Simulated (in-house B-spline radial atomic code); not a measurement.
A calculation on neutral fermium: its settings, and results tabulated from the run. Method: Dirac-Kohn-Sham RPBE, spherical fractional occupations, Fermi nucleus of rms radius 5.88517 fm. Calculated with a B-spline radial code for spherical atoms.

Command:
```bash
python run_scf.py task.json out
```
Settings (nuclear radius in fm, mass in u):
```
Z                100
configuration    [Rn] 5f12 7s2
hamiltonian      dirac
method           rpbe,pbe
spin_polarised   False
nucleus          fermi
rms_radius       5.88517
atomic_mass      257.09511
speed_of_light   137.035999084
```

Output (hartree, bohr):
```
 radial grid: 76 intervals, B-splines of order 8, outer radius 50 bohr

 iter        energy (Eh)    residual
    1      -34879.056255    2.27e+00
    2      -34819.809947    6.54e-01
    3      -34868.553633    6.31e-01
    4      -34881.398893    1.42e-01
    5      -34881.563304    1.47e-01
    6      -34861.832066    3.79e-01
    7      -34882.016381    2.01e-02
    8      -34882.031402    1.39e-02
    9      -34882.044724    3.15e-03
   10      -34882.045522    6.66e-04
   11      -34882.045548    4.41e-05
   12      -34882.045548    5.77e-06
   13      -34882.045548    3.10e-07

 total energy                    -34882.04555
 kinetic                           44893.6659
 electron-nucleus                 -92074.6355
 Hartree                           12860.7277
 exchange-correlation               -561.8036

 first-order corrections (not in the total)
   Gaunt                            57.2935
   retardation                      -5.9736
   frequency dependence             -1.4918
   self-energy                      49.3245
   Uehling                         -14.1225
   Wichmann-Kroll                    0.8196
   recoil                            0.0402

 orbital      occ     eigenvalue          <r>       <r^2>       <1/r>     <1/r^3>     <1/r^2>       r_max    small
 1s1/2      2.000     -5223.5777    0.0120074 0.000205181      143.43           -     60516.8    0.006921  1.55e-01
 2s1/2      2.000     -1007.9053    0.0494794  0.00297701     37.0266           -     10450.8     0.04254  3.72e-02
 2p1/2      2.000      -976.2362    0.0395037   0.0020045     37.0972           -     3470.53     0.02952  3.75e-02
 2p3/2      4.000      -761.4061    0.0508883  0.00315981     25.1186     48053.1     869.876     0.03955  3.05e-02
 3s1/2      2.000      -260.9553     0.129406   0.0193413     13.3243           -     2511.68      0.1207  1.29e-02
 3p1/2      2.000      -246.1275     0.120835   0.0171856      13.256           -     872.769       0.111  1.29e-02
 3p3/2      4.000      -195.5562     0.141185    0.023207     10.0731     12378.9     222.198      0.1307  1.09e-02
 3d3/2      4.000      -172.2040     0.121121   0.0172227     9.97722     2220.76     126.047     0.09983  1.07e-02
 3d5/2      6.000      -162.4861      0.12697   0.0187983      9.3963     1619.64     108.683      0.1049  1.03e-02
 4s1/2      2.000       -69.5318     0.279165   0.0881655     5.71679           -     707.621      0.2676  4.85e-03
 4p1/2      2.000       -62.6041     0.275982   0.0868883     5.61322           -     244.195      0.2627  4.75e-03
 4p3/2      4.000       -48.8770     0.314712    0.112528     4.52465     3419.55     63.2672      0.2998  3.96e-03
 4d3/2      4.000       -37.9349     0.308377    0.109538      4.3518     586.586     34.6689      0.2864  3.74e-03
 4d5/2      6.000       -35.4973     0.319464    0.117321     4.14699     414.954     29.9677      0.2967  3.55e-03
 5s1/2      2.000       -15.9225     0.567679    0.360541     2.59429           -     196.068      0.5444  1.68e-03
 5p1/2      2.000       -13.0554     0.584415    0.383832     2.48393           -     65.1024      0.5552  1.58e-03
 5p3/2      4.000        -9.5057     0.665866    0.497896     2.06621     878.275     17.0276      0.6293  1.28e-03
 4f5/2      6.000       -21.0790     0.302196     0.10614     3.90861     107.637     18.4184      0.2476  3.21e-03
 4f7/2      8.000       -20.4020     0.307493     0.10974     3.83175     99.5116     17.6191       0.252  3.13e-03
 5d3/2      4.000        -5.3067     0.728124    0.602361     1.84672     129.131     8.34796      0.6659  1.06e-03
 5d5/2      6.000        -4.7818     0.756052    0.649552     1.76398     89.4868     7.18548       0.689  9.91e-04
 6s1/2      2.000        -2.1832      1.25645     1.76697     1.07393           -     39.1553       1.143  4.03e-04
 6p1/2      2.000        -1.3337      1.40265     2.22028    0.949956           -     11.0225       1.239  3.20e-04
 6p3/2      4.000        -0.7975       1.6949     3.25904    0.761915     120.493     2.58021       1.461  2.16e-04
 5f5/2      5.143        -0.2183      1.10211     1.52073     1.22869     12.1226     2.65614      0.8174  5.20e-04
 5f7/2      6.857        -0.1464      1.15265     1.69207     1.18375     10.7142     2.45977      0.8352  4.89e-04
 7s1/2      2.000        -0.1458      3.88933     17.3239    0.322391           -     2.99902       3.223  3.57e-05
```

Run time, properties included: 3.8 s on 1 thread of Arm Neoverse V1, with other jobs on the host.

For the Dirac Hamiltonian the kinetic term is c α·p + (β - 1)c².
